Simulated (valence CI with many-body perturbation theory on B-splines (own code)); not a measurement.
## Es27+: E2, M1 decay

Computed by valence CI with perturbative core correlation (CI+MBPT): four valence electrons over a frozen Dirac-Fock core [Xe] 4f14, a basis of 7 s, 7 p, 8 d, 6 f, 4 g, 1 h functions for each j, with the one-electron correlation potential Σ1 (screened to all orders), the two-electron term Σ2, the three-electron term Σ3, Breit, model QED; selected single and double excitations, second order for the rest, scaled by the run's own slope (own B-spline code, finite nucleus).

No measured spectrum was set against this ion. As an estimate, large intervals hold to a few tenths of a per cent, small ones and those within an open d or f shell to about a per cent. Excitations out of the core, of the other parity, are not computed and may begin above about 95.7 eV (a cautious bound); beyond it only levels of the ground parity were kept, without lifetimes.

Lines 51 to 100 of 120 in falling wavelength, among levels below 772070 cm⁻¹, chosen from the decays that carry over 1 % of a level's rate. Wavelengths and rates use the calculated energies. Electric multipoles are in the length gauge, E1 and E2 with the static RPA response of the core. Weak lines are less certain than strong ones. Lines between different terms over intervals too small for the method are left out, as are lines whose strength nearly cancels. The highest levels of a list are the least certain.

Levels are named by their leading jj configuration (3d3/2^4 stands for four electrons in 3d with j = 3/2), which in mixed levels can hold well under half, so a name can repeat and another be missing. Letters in brackets count levels of one name in rising energy.

```
λ vac (nm)                      Upper                      Lower  Type   A (s⁻¹)  Branch %
     70.29      (5d3/2^2 5d5/2^2) J=6        (5d3/2^3 5d5/2) J=4    E2  2.21e+01      86.1
     70.28  (5d3/2^2 5d5/2^2) J=2 [a]        (5d3/2^3 5d5/2) J=1    M1  6.68e+04      82.5
     70.20    (5d3/2 5d5/2^3) J=4 [a]  (5d3/2^2 5d5/2^2) J=4 [a]    M1  7.17e+04      70.0
     69.99    (5d3/2 5d5/2^3) J=4 [b]  (5d3/2^2 5d5/2^2) J=4 [c]    M1  1.73e+04      25.5
     69.81  (5d3/2^2 5d5/2^2) J=2 [b]        (5d3/2^3 5d5/2) J=3    M1  2.48e+02       1.7
     68.72  (5d3/2^2 5d5/2^2) J=3 [b]        (5d3/2^3 5d5/2) J=2    M1  9.78e+02       3.1
     68.59              (5d5/2^4) J=2    (5d3/2 5d5/2^3) J=3 [b]    M1  1.09e+04       7.1
     68.48    (5d3/2 5d5/2^3) J=2 [a]  (5d3/2^2 5d5/2^2) J=3 [b]    M1  2.71e+04      29.5
     68.47        (5d3/2 5d5/2^3) J=5      (5d3/2^2 5d5/2^2) J=5    M1  1.55e+04      27.3
     68.44    (5d3/2 5d5/2^3) J=3 [b]  (5d3/2^2 5d5/2^2) J=2 [b]    M1  1.20e+04      17.4
     68.25              (5d5/2^4) J=4        (5d3/2 5d5/2^3) J=5    M1  1.81e+04      12.1
     67.78    (5d3/2 5d5/2^3) J=1 [b]  (5d3/2^2 5d5/2^2) J=2 [c]    M1  2.42e+04      29.2
     67.61    (5d3/2 5d5/2^3) J=3 [b]  (5d3/2^2 5d5/2^2) J=4 [b]    M1  8.95e+03      13.0
     67.24    (5d3/2 5d5/2^3) J=3 [c]  (5d3/2^2 5d5/2^2) J=2 [c]    M1  1.76e+04      30.3
     67.20        (5d3/2 5d5/2^3) J=6      (5d3/2^2 5d5/2^2) J=5    M1  2.63e+04      54.6
     67.13  (5d3/2^2 5d5/2^2) J=3 [b]        (5d3/2^3 5d5/2) J=4    M1  2.41e+04      76.0
     66.65  (5d3/2^2 5d5/2^2) J=2 [b]        (5d3/2^3 5d5/2) J=2    M1  1.19e+04      80.4
     66.49              (5d5/2^4) J=2    (5d3/2 5d5/2^3) J=2 [a]    M1  3.92e+04      25.6
     66.39    (5d3/2 5d5/2^3) J=3 [b]  (5d3/2^2 5d5/2^2) J=3 [b]    M1  2.63e+04      38.2
     66.31    (5d3/2 5d5/2^3) J=3 [a]  (5d3/2^2 5d5/2^2) J=2 [a]    M1  6.54e+04      57.0
     65.93  (5d3/2^2 5d5/2^2) J=4 [b]        (5d3/2^3 5d5/2) J=4    M1  2.76e+02       2.7
     65.41        (5d3/2^3 5d5/2) J=2              (5d3/2^4) J=0    E2  1.22e+02      22.5
     65.18    (5d3/2 5d5/2^3) J=2 [a]      (5d3/2^2 5d5/2^2) J=1    M1  1.10e+04      11.9
     63.44    (5d3/2 5d5/2^3) J=2 [b]  (5d3/2^2 5d5/2^2) J=2 [c]    M1  2.72e+04      44.9
     63.14        (5d3/2 5d5/2^3) J=5  (5d3/2^2 5d5/2^2) J=4 [a]    M1  9.37e+03      16.5
     62.21              (5d5/2^4) J=4    (5d3/2 5d5/2^3) J=3 [a]    M1  4.67e+04      31.4
     62.19    (5d3/2 5d5/2^3) J=1 [a]  (5d3/2^2 5d5/2^2) J=2 [a]    M1  5.78e+04      40.2
     61.89    (5d3/2 5d5/2^3) J=1 [a]  (5d3/2^2 5d5/2^2) J=0 [a]    M1  5.24e+04      36.4
     61.55              (5d5/2^4) J=4    (5d3/2 5d5/2^3) J=4 [a]    M1  7.41e+04      49.7
     59.30              (5d5/2^4) J=0    (5d3/2 5d5/2^3) J=1 [b]    M1  1.31e+05      68.9
     59.24  (5d3/2^2 5d5/2^2) J=2 [c]        (5d3/2^3 5d5/2) J=3    M1  4.47e+04      73.3
     59.07              (5d5/2^4) J=2    (5d3/2 5d5/2^3) J=1 [a]    M1  5.39e+04      35.3
     58.46    (5d3/2 5d5/2^3) J=2 [a]  (5d3/2^2 5d5/2^2) J=3 [a]    M1  2.44e+04      26.6
     57.84        (5d3/2 5d5/2^3) J=0      (5d3/2^2 5d5/2^2) J=1    M1  5.21e+04      97.5
     57.77    (5d3/2 5d5/2^3) J=1 [b]  (5d3/2^2 5d5/2^2) J=2 [b]    M1  1.83e+03       2.2
     56.95  (5d3/2^2 5d5/2^2) J=2 [c]        (5d3/2^3 5d5/2) J=2    M1  1.52e+04      25.0
     56.93    (5d3/2 5d5/2^3) J=3 [b]  (5d3/2^2 5d5/2^2) J=3 [a]    M1  7.46e+03      10.8
     56.80    (5d3/2 5d5/2^3) J=3 [c]  (5d3/2^2 5d5/2^2) J=4 [b]    M1  2.82e+03       4.8
     56.30    (5d3/2 5d5/2^3) J=3 [b]  (5d3/2^2 5d5/2^2) J=4 [a]    M1  8.47e+03      12.3
     56.21  (5d3/2^2 5d5/2^2) J=4 [c]        (5d3/2^3 5d5/2) J=3    M1  1.58e+04      93.3
     55.78              (5d5/2^4) J=2    (5d3/2 5d5/2^3) J=3 [a]    M1  3.92e+04      25.6
     55.42  (5d3/2^2 5d5/2^2) J=2 [b]        (5d3/2^3 5d5/2) J=1    M1  2.07e+03      14.0
     54.94    (5d3/2 5d5/2^3) J=4 [b]  (5d3/2^2 5d5/2^2) J=3 [b]    M1  1.84e+04      27.2
     54.59    (5d3/2 5d5/2^3) J=2 [b]  (5d3/2^2 5d5/2^2) J=2 [b]    M1  1.77e+03       2.9
     54.26    (5d3/2 5d5/2^3) J=3 [b]  (5d3/2^2 5d5/2^2) J=2 [a]    M1  1.63e+03       2.4
     54.05    (5d3/2 5d5/2^3) J=1 [b]      (5d3/2^2 5d5/2^2) J=1    M1  1.26e+04      15.2
     53.28    (5d3/2 5d5/2^3) J=2 [b]  (5d3/2^2 5d5/2^2) J=3 [b]    M1  5.46e+03       9.0
     51.25    (5d3/2 5d5/2^3) J=2 [b]      (5d3/2^2 5d5/2^2) J=1    M1  1.20e+04      19.8
     50.84    (5d3/2 5d5/2^3) J=4 [b]      (5d3/2^2 5d5/2^2) J=5    M1  2.29e+04      33.9
     49.52  (5d3/2^2 5d5/2^2) J=2 [d]        (5d3/2^3 5d5/2) J=3    M1  8.05e+02      17.3
```

Time and hardware: the calculation behind this took 3.2 min of wall time on one thread of Intel Xeon at 2.3 GHz. The host was shared with other jobs, which can slow a run.
